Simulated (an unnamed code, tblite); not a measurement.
Cost and result up the ladder for Ni tetrapyrazinoporphyrazine (C24H8N16Ni) (49 atoms). Total charge 0; singlet. Geometry: r2SCAN-D4/def2-SVP.

Cartesian coordinates in Å:
```
C -6.065 -0.610 -1.913
C -5.474 -1.102 -3.103
N -4.157 -1.206 -3.277
C -3.457 -0.799 -2.218
C -4.040 -0.312 -1.041
N -5.357 -0.205 -0.858
C -2.944 0.020 -0.141
N -3.150 0.505 1.058
C -2.150 0.798 1.852
N -0.796 0.666 1.603
C -0.124 1.102 2.730
N 1.170 1.154 2.932
C 2.015 0.763 2.010
N 1.735 0.262 0.752
C 2.944 -0.015 0.140
N 3.150 -0.505 -1.058
C 2.150 -0.801 -1.851
N 0.796 -0.664 -1.604
C 0.124 -1.101 -2.731
N -1.170 -1.148 -2.935
C -2.015 -0.755 -2.014
N -1.735 -0.257 -0.754
C 1.082 -1.535 -3.739
N 0.872 -2.024 -4.962
C 2.002 -2.317 -5.607
C 3.289 -2.126 -5.047
N 3.490 -1.636 -3.823
C 2.355 -1.347 -3.186
C 4.040 0.321 1.038
N 5.357 0.214 0.854
C 6.065 0.621 1.908
C 5.474 1.116 3.097
N 4.156 1.220 3.272
C 3.457 0.810 2.213
C -1.082 1.530 3.741
N -0.872 2.015 4.965
C -2.001 2.301 5.614
C -3.289 2.107 5.055
N -3.490 1.621 3.830
C -2.355 1.338 3.189
H -7.157 -0.550 -1.834
H -6.115 -1.420 -3.935
H 1.906 -2.725 -6.621
H 4.179 -2.388 -5.632
H 7.157 0.562 1.829
H 6.115 1.436 3.929
H -1.906 2.705 6.629
H -4.179 2.363 5.643
Ni 0.000 0.002 -0.001
```

The unnamed code on 4 threads of AMD EPYC 7R13 on a shared host and a share (37 GiB) of an NVIDIA H100 80GB HBM3; xTB runs through tblite. Times are rough, summed over both states, and most runs start from the orbitals of an earlier one. No level here is sound enough to serve as a yardstick. The other state is a triplet at its own geometry.

The 6-31G sets use Cartesian d functions. The xTB rows come from tblite. B3LYP takes the VWN-RPA correlation. Single mean-field runs in 6-31G, def2-TZVP are fitted with def2-universal-jkfit. HOMO above LUMO, or a gap near zero within one spin, warns that the state may not be the lowest or that an electron is smeared out.

Run but left out: HF/6-31G (singlet: restricted singlet, unstable in another Hartree–Fock run and untested here); HF/def2-SVP, MP2/def2-SVP (singlet: restricted singlet, unstable towards broken spin symmetry).

xTB has no spin-polarisation term.

| level | functions | wall time |
| --- | --- | --- |
| GFN2-xTB | 177 | – |
| GFN1-xTB | 185 | – |
| B3LYP-D4/6-31G | 405 | 50 s |
| LDA (SPW92)/def2-TZVP | 1333 | 56 s |
| PBE-D4/def2-TZVP (with forces) | 1333 | 64 s |
| PBE0-D4/def2-TZVP | 1333 | 70 s |
| r2SCAN-D4/def2-TZVP | 1333 | 72 s |
| B97M-V/def2-TZVP (with forces) | 1333 | 91 s |

Question: Estimate what each level gives for the triplet − singlet (eV).

Answer: 
| level | triplet − singlet (eV) | remarks |
| --- | --- | --- |
| GFN2-xTB | 0.96 | – |
| GFN1-xTB | 1.41 | – |
| B3LYP-D4/6-31G | 1.45 | restricted SCF unstable in HF (singlet) |
| LDA (SPW92)/def2-TZVP | 1.56 | gap within one spin near zero (triplet), restricted SCF unstable in HF (singlet) |
| PBE-D4/def2-TZVP (with forces) | 1.44 | restricted SCF unstable in HF (singlet) |
| PBE0-D4/def2-TZVP | 1.26 | restricted SCF unstable in HF (singlet), spin-contaminated (⟨S²⟩ 2.15) (triplet) |
| r2SCAN-D4/def2-TZVP | 1.34 | restricted SCF unstable in HF (singlet) |
| B97M-V/def2-TZVP (with forces) | 1.38 | restricted SCF unstable in HF (singlet) |
